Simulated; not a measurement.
Results of a calculation; reference values are marked as such.
K+, 18 electrons, occupied as [Ne] 3s1.5 3p6 4s0.5 (fractional occupations, a model configuration). Code: a radial shooting solver on a logarithmic mesh with Libxc functionals. Model: non-relativistic Kohn-Sham, PBE, spin-polarised, spherical densities, point nucleus; open shells are filled with parallel spins first.

Normalised radial functions P(r) = r R(r), r in bohr:

```
   r/bohr * 3s up (the largest magnitude, 0.979, reaches the edge; | marks zero)
 0.005931                             | *
 0.007785                             |  *
  0.01014                             |   *
  0.01331                             |    *
  0.01747                             |     *
  0.02274                             |     *
  0.02985                             |      *
  0.03918                             |       *
  0.05143                             |      *
  0.06697                             |     *
   0.0879                             |  *
   0.1154                            *|
   0.1502                       *     |
   0.1972                  *          |
   0.2589               *             |
   0.3371                 *           |
   0.4424                         *   |
   0.5807                             |        *
   0.7562                             |                   *
   0.9925                             |                          *
    1.303                             |                        *
    1.696                             |                 *
    2.227                             |        *
    2.923                             |  *
    3.806                             |*
    4.995                             *
    6.557                             *
    8.538                             *
    11.21                             *
```

3s up: eigenvalue -45.294 eV, 2 radial nodes at r = 0.108, 0.483 bohr, <r> = 1.25 bohr, 90 % of the charge inside 1.88 bohr.

The run behind this needed 0.11 s of wall time on one thread (processor not recorded).
